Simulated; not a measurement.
Input (B3LYP-D3(BJ)/def2-TZVP):

Input:
```yaml
crystal:
  periodic: [false, false, false]
  atoms:
    - {symbol: Br, position_ang: [0.69873996, -0.03686089, 0.00959783]}
    - {symbol: H, position_ang: [-0.74923467, 0.03216942, -0.02722189]}
basis:
  gaussian:
    orbitals: def2-TZVP
hamiltonian:
  xc: b3lyp
  dispersion: d3bj
total_charge: 1
magnetization: {spin_polarized: true, initial_magnetization: 1}
relax: {f_tol: 0.002, max_steps: 150}
```

End of the output:

```
reference -70051.79710506 eV, -2574.3560607975 hartree; 18, 17 occupied and 36, 37 virtual orbitals, 396 factors
relax step   1: F+E_penalty+E_count = -70051.81558879 eV  Δ(F+E_penalty+E_count) = +0.000e0 eV  max|allowed force component| = 2.090e-1 eV/Å  Δτ_max = 0.0000 Å  (26 SCF iters, accepted)
these checks for a lower state are left out or cut short: starts, cluster_reference, orbital_swaps, neighbouring_geometries, increment
integrals: 0.01 GiB planned
396 factors; integrals over basis functions are off by at most 3.8e-4 eV
mean field: 0.16 GiB planned
mean field evaluation 16: about -70051.7931 eV, gradient 2.5e-1 eV
mean field -70051.79789972 eV, -2574.3560900005 hartree, gradient 1.2e-5 eV, S^2 0.752668; 0 other end points of the search recorded, 0 dependent functions left out
the calculation of the forces begins
reference -70051.79805322 eV, -2574.3560956418 hartree; 18, 17 occupied and 36, 37 virtual orbitals, 396 factors
relax step   2: F+E_penalty+E_count = -70051.81653574 eV  Δ(F+E_penalty+E_count) = -9.469e-4 eV  max|allowed force component| = 4.745e-2 eV/Å  Δτ_max = 0.0037 Å  (25 SCF iters, accepted)
these checks for a lower state are left out or cut short: starts, cluster_reference, orbital_swaps, neighbouring_geometries, increment
integrals: 0.01 GiB planned
396 factors; integrals over basis functions are off by at most 3.9e-4 eV
mean field: 0.16 GiB planned
mean field -70051.79795290 eV, -2574.3560919550 hartree, gradient 5.5e-5 eV, S^2 0.752672; 0 other end points of the search recorded, 0 dependent functions left out
the calculation of the forces begins
reference -70051.79810643 eV, -2574.3560975972 hartree; 18, 17 occupied and 36, 37 virtual orbitals, 396 factors
relax step   3: F+E_penalty+E_count = -70051.81658859 eV  Δ(F+E_penalty+E_count) = -5.285e-5 eV  max|allowed force component| = 4.304e-4 eV/Å  Δτ_max = 0.0011 Å  (21 SCF iters, accepted)
integrals: 0.01 GiB planned
396 factors; integrals over basis functions are off by at most 3.9e-4 eV
mean field: 0.16 GiB planned
mean field evaluation 32: about -70051.7902 eV, gradient 1.1e0 eV
mean field -70051.79795290 eV, -2574.3560919550 hartree, gradient 5.5e-5 eV, S^2 0.752672; 1 other end points of the search recorded, 0 dependent functions left out
the calculation of the forces begins
reference -70051.79810643 eV, -2574.3560975972 hartree; 18, 17 occupied and 36, 37 virtual orbitals, 396 factors
Total energy: -70051.81674212 eV, -2574.3567824462 hartree
Atom 0 at     0.703539    -0.037090     0.009720 Å, force     0.000430    -0.000021     0.000011 eV/Å
Atom 1 at    -0.754034     0.032398    -0.027344 Å, force    -0.000430     0.000021    -0.000011 eV/Å
Dipole moment:    -0.301575     0.014377    -0.007669 e Å
```
